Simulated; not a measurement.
`F[Si]([SiH3])([SiH3])Cl` + H₂ → `F[SiH]([SiH3])Cl` + SiH₄ at 298.15 K and 1 bar (hydrogenolysis of the Si–Si bond).

Computed with an electronic-structure code on PBE0-D4/def2-TZVP structures; ΔE is electronic, products minus reactants. CCSD(T)/CBS adds triple-zeta CCSD(T) − MP2 to the extrapolated MP2 energy (def2 sets, frozen cores). This one scheme is used for every species.

```csv
species,CCSD(T)/CBS energy (Eh),H − E (kJ/mol),S (J/(mol·K))
`F[Si]([SiH3])([SiH3])Cl`,-1430.51902,171.7,408.2
H₂,-1.17544,35.1,130.4
`F[SiH]([SiH3])Cl`,-1140.23962,120.4,344.0
SiH₄,-291.46306,92.1,204.8
```

H − E and S are ideal-gas, rigid-rotor, harmonic terms from PBE0-D4/def2-TZVP, for one conformer and one mirror image of each species. For small species the MP2-based limit differs from directly extrapolated CCSD(T) by up to some mEh (0.8 for H₂); such offsets cancel only in part. 1 Eh = 2625.50 kJ/mol, R = 8.31446 J/(mol·K).

By hand: ΔE, ΔH, ΔS and ΔG.

ΔE = (-1140.23962) + (-291.46306) − (-1430.51902) − (-1.17544) = -0.00822 Eh = -21.6 kJ/mol. Δ(H − E) = 120.4 + 92.1 − 171.7 − 35.1 = 5.7, so ΔH = -15.9 kJ/mol. ΔS = 344.0 + 204.8 − 408.2 − 130.4 = 10.2 J/(mol·K). ΔG = -15.9 − 298.15 × (10.2)/1000 = -18.9 kJ/mol.

By hand: the equilibrium constant, and the temperature at which ΔG would vanish if ΔH and ΔS stayed fixed.

log₁₀ K = −ΔG/(RT ln 10) = 3.3. ΔH and −TΔS have one sign here, so there is no such temperature.

The number of gas molecules stays the same, so ΔS is small and ΔH decides. A doubt of 5 kJ/mol in ΔE shifts log₁₀ K by 0.9 here. Other conformers and mirror images would add mixing entropy, several J/(mol·K) or more a flexible species. These are equilibria of isolated gas molecules and say nothing of rates. Largest T1 diagnostic: 0.013 (customary marks: 0.02 for closed shells, 0.045 for open ones).

ΔS is within the doubt of such terms, so its sign, and with it that verdict, could turn.

Wall times of runs on species here (2 to 11 atoms): PBE0-D4/def2-TZVP relaxation (4 runs), 0.15 to 30 s each; PBE0-D4/def2-TZVP vibrational analysis (4 runs), 0.15 s to 2.4 min each. They ran on 2 to 4 threads of AMD EPYC 9R45 (where recorded). Some hosts were shared, so the times are rough. The program was a development build.
